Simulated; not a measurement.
The numbers below are computed, except where a source is named.
All-electron atom: Po in [Hg] 6p4. Level of theory: scalar-relativistic Kohn-Sham, XLYP, spin-polarised, spherical densities, finite nucleus; open shells are filled with parallel spins first (spin-orbit coupling, left out, can overturn this in heavy ions); Fermi nuclear charge, rms radius 5.5628 fm (a radial shooting solver on a logarithmic mesh with Libxc functionals).

Local quantities along the radius. ELF = 1/(1 + alpha^2) is the electron localisation function; alpha = (tau - tau_W)/tau_unif compares the Pauli kinetic energy density with that of the uniform gas (summed over spins); 4 pi r^2 rho is in e/bohr; -r V(r) is the screened charge that the Kohn-Sham potential of spin up presents (atomic units); r v_xc is r times the local exchange-correlation potential of spin up (hartree bohr). tau is taken from the large components.

r (bohr)     ELF    alpha  4 pi r^2 rho  -r V(r)   r v_xc
0.0006946  1.000  0.02028         8.220    83.68  -0.1341
0.0008151  1.000  0.02099         10.38    83.61  -0.1421
0.0009489  1.000  0.02185         12.92    83.53  -0.1511
0.001105   0.999  0.02292         16.01    83.44  -0.1615
0.001286   0.999  0.02425         19.74    83.33  -0.1736
0.001509   0.999  0.02601         24.48    83.20  -0.1883
0.001757   0.999  0.02812         29.85    83.06  -0.2041
0.002045   0.999  0.03078         36.14    82.89  -0.2219
0.002381   0.999  0.03419         43.40    82.70  -0.2417
0.002794   0.998  0.03886         52.09    82.46  -0.2646
0.003253   0.998  0.04471         61.25    82.20  -0.2883
0.003787   0.997  0.05255         71.11    81.91  -0.3137
0.004409   0.996  0.06322         81.35    81.56  -0.3404
0.005173   0.994  0.07904         92.03    81.14  -0.3694
0.006023   0.990   0.1007         101.4    80.69  -0.3972
0.007011   0.983   0.1326         109.4    80.17  -0.4245
0.008162   0.968   0.1807         115.1    79.58  -0.4503
0.009579   0.937   0.2598         118.0    78.86  -0.4748
0.01115    0.875   0.3781         117.7    78.09  -0.4948
0.01298    0.762   0.5593         114.6    77.23  -0.5112
0.01511    0.599   0.8175         110.0    76.25  -0.5245
0.01774    0.435    1.141         105.7    75.08  -0.5372
0.02065    0.346    1.375         104.7    73.84  -0.5523
0.02404    0.343    1.384         108.8    72.46  -0.5810
0.02798    0.422    1.171         118.9    70.93  -0.6357
0.03284    0.562   0.8827         134.4    69.16  -0.7154
0.03823    0.681   0.6843         149.5    67.30  -0.7910
0.0445     0.739   0.5942         159.2    65.24  -0.8517
0.05181    0.724   0.6175         159.2    62.99  -0.8900
0.0608     0.616   0.7889         148.6    60.41  -0.9052
0.07078    0.454    1.096         134.6    57.76  -0.9039
0.0824     0.353    1.354         126.1    54.92  -0.9109
0.09592    0.392    1.245         129.5    51.93  -0.9727
0.1126     0.554   0.8976         142.6    48.64   -1.097
0.131      0.685   0.6784         151.2    45.35   -1.196
0.1526     0.704   0.6477         144.0    41.94   -1.233
0.1776     0.579   0.8534         121.0    38.44   -1.203
0.2084     0.349    1.364         95.55    34.68   -1.138
0.2426     0.301    1.524         86.72    31.09   -1.135
0.2825     0.476    1.049         94.12    27.60   -1.289
0.3288     0.667   0.7066         102.8    24.18   -1.436
0.3859     0.716   0.6291         96.76    20.73   -1.481
0.4492     0.633   0.7608         76.00    17.73   -1.419
0.523      0.445    1.116         52.58    15.05   -1.301
0.6088     0.317    1.469         37.04    12.65   -1.205
0.7145     0.400    1.224         30.29    10.45   -1.211
0.8318     0.590   0.8340         27.36    8.611   -1.270
0.9683     0.665   0.7095         23.25    6.971   -1.271
1.127      0.609   0.8013         17.59    5.557   -1.212
1.323      0.475    1.052         11.88    4.334   -1.122
1.54       0.377    1.286         7.989    3.410   -1.050
1.793      0.380    1.278         5.596    2.691   -1.011
2.087      0.481    1.039         4.112    2.139  -0.9985
2.449      0.608   0.8031         2.972    1.682  -0.9734
2.851      0.661   0.7156         2.065    1.334  -0.9177
3.319      0.633   0.7621         1.310    1.056  -0.8324
3.864      0.528   0.9458        0.7434   0.8364  -0.7283
4.535      0.354    1.351        0.3571   0.6595  -0.6154
5.279      0.183    2.113        0.1538   0.5353  -0.5190
6.146      0.068    3.694       0.05648   0.4586  -0.4535
7.155      0.018    7.372       0.01711   0.4226  -0.4213
8.396      0.003    18.42      0.003718   0.2544  -0.2542
9.775      0.000    53.49     0.0006561   0.1492  -0.1491

On this mesh the ELF has minima near r = 0.024, 0.082, 0.24, 0.61, 1.5 bohr, which separate the shells, and maxima near 0.045 (0.74), 0.15 (0.70), 0.39 (0.72), 0.97 (0.67), 2.9 (0.66).

Self-consistent cycle (total energy in hartree, residual of the potential): 1: -22183.33802, 9e+00; 2: -22187.41638, 4e+00; 3: -22187.82931, 9e-01; 4: -22187.69018, 1e-01; 5: -22187.69616, 2e-02; 6: -22187.70271, 4e-03; 7: -22187.70275, 2e-03; 8: -22187.70274, 2e-04; 9: -22187.70274, 1e-04; 10: -22187.70274, 1e-05; 11: -22187.70274, 1e-05; 12: -22187.70274, 2e-07; 13: -22187.70274, 4e-08; 14: -22187.70274, 1e-08.

Timing: the run behind this needed 0.3 s (wall time) on one thread (processor not recorded).
